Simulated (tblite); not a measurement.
Species: C6H11NO2.
Structure used (GFN2-xTB), in Å, numbered top down from 1:
```xyz
20
C6H11NO2 angstrom
C     -3.699    0.103   -0.449
C     -2.586   -0.456   -0.012
C     -1.451    0.297    0.612
N     -0.186   -0.045   -0.002
C      0.792   -0.702    0.648
O      0.746   -1.019    1.817
C      1.993   -1.029   -0.248
O      2.166   -0.127   -1.317
C      2.724    1.105   -0.923
H     -3.863    1.166   -0.382
H     -4.497   -0.478   -0.878
H     -2.436   -1.525   -0.084
H     -1.621    1.377    0.541
H     -1.354    0.017    1.667
H     -0.063    0.134   -0.988
H      1.819   -2.010   -0.700
H      2.892   -1.089    0.379
H      2.087    1.626   -0.200
H      2.817    1.705   -1.827
H      3.715    0.962   -0.478
```

Computed with GFN2-xTB (tblite): harmonic, unscaled wavenumbers at the GFN2-xTB geometry, gas phase. The method is semi-empirical: single wavenumbers can be off by several per cent or more. One conformer, not necessarily the lowest.

Harmonic wavenumbers (cm⁻¹): 38.5, 52.3, 68.3, 87.0, 124.1, 158.6, 211.5, 268.5, 336.7, 386.7, 441.3, 479.7, 538.7, 589.2, 615.7, 670.0, 861.2, 900.4, 925.7, 938.9, 982.2, 997.8, 1025.1, 1089.6, 1107.6, 1128.7, 1133.9, 1145.1, 1178.6, 1214.4, 1238.7, 1266.8, 1296.5, 1314.9, 1405.8, 1411.4, 1424.1, 1435.6, 1436.4, 1468.7, 1489.5, 1716.3, 1758.3, 2909.7, 2916.7, 2933.4, 2936.3, 2943.5, 2951.6, 3029.5, 3068.0, 3099.8, 3130.1, 3425.9.

A = 2902, B = 807.4, C = 703.0 MHz; mass 129.079 u (most abundant isotopes); point group C1, symmetry number 1.

Task: What is the zero-point energy?

Result: ½Σν̃ = 35852 cm⁻¹ = 102.51 kcal/mol.

Task: Give the ideal-gas entropy at 350 K and 1 bar in the rigid-rotor, harmonic-oscillator model (classical rotation).

Result: Translation 41.30, rotation 30.14, vibration 39.68: S = 111.1 cal/(mol K).

Task: And Cp and H(350 K) − H(0)?

Result: Cp = 44.56 cal/(mol K), of which vibrations give 36.61 (their classical limit is 54 R = 107.3); H(350 K) − H(0) = 9.55 kcal/mol without the zero-point energy, 6.77 from vibrations.

Task: Blend soft modes into free rotors: weight 1/[1 + (100 cm⁻¹/ν̃)⁴] for the oscillator and the rest for a rotor with moment μB/(μ + B), μ = h/(8π²ν), B = 10⁻⁴⁴ kg m². What vibrational entropy results?

Result: 35.05 cal/(mol K) in place of 39.68, which changes −T·S at 350 K by +1.62 kcal/mol.

Task: Which modes carry the vibrational entropy at 350 K?

Result: 38.5 cm⁻¹: 5.65; 52.3 cm⁻¹: 5.05; 68.3 cm⁻¹: 4.52; 87.0 cm⁻¹: 4.04; 124.1 cm⁻¹: 3.35; 158.6 cm⁻¹: 2.87 cal/(mol K); the other 48 give 14.20 together.

Task: How do the functions run with temperature in this model?

Result: 
```json
{"T (K)": "150", "S (cal/(mol K))": "82.9", "Cp (cal/(mol K))": "25.3", "H − H(0) (kcal/mol)": "2.63", "G − H(0) (kcal/mol)": "-9.81", "ln q(vib)": "4.34"}
{"T (K)": "250", "S (cal/(mol K))": "97.9", "Cp (cal/(mol K))": "34.4", "H − H(0) (kcal/mol)": "5.61", "G − H(0) (kcal/mol)": "-18.87", "ln q(vib)": "7.39"}
{"T (K)": "298.15", "S (cal/(mol K))": "104.4", "Cp (cal/(mol K))": "39.3", "H − H(0) (kcal/mol)": "7.38", "G − H(0) (kcal/mol)": "-23.75", "ln q(vib)": "8.77"}
{"T (K)": "400", "S (cal/(mol K))": "117.4", "Cp (cal/(mol K))": "49.5", "H − H(0) (kcal/mol)": "11.91", "G − H(0) (kcal/mol)": "-35.05", "ln q(vib)": "11.61"}
{"T (K)": "600", "S (cal/(mol K))": "140.8", "Cp (cal/(mol K))": "66.0", "H − H(0) (kcal/mol)": "23.55", "G − H(0) (kcal/mol)": "-60.91", "ln q(vib)": "16.98"}
{"T (K)": "900", "S (cal/(mol K))": "170.8", "Cp (cal/(mol K))": "82.0", "H − H(0) (kcal/mol)": "45.95", "G − H(0) (kcal/mol)": "-107.79", "ln q(vib)": "24.54"}
```

q(vib) and H(0) count from the zero-point level.

Hindered rotation and anharmonicity are outside this model. Other conformers, if any are populated, would add a mixing term that is left out. The structure is chiral; the term R ln 2 for an equal mix with its mirror image is left out.

Hardware: one thread, Arm Neoverse V2 (aarch64), shared host with 192 logical CPUs at a one-minute load of 115. Cost: 0.65 s wall. This covers the Hessian and the dipole derivatives.
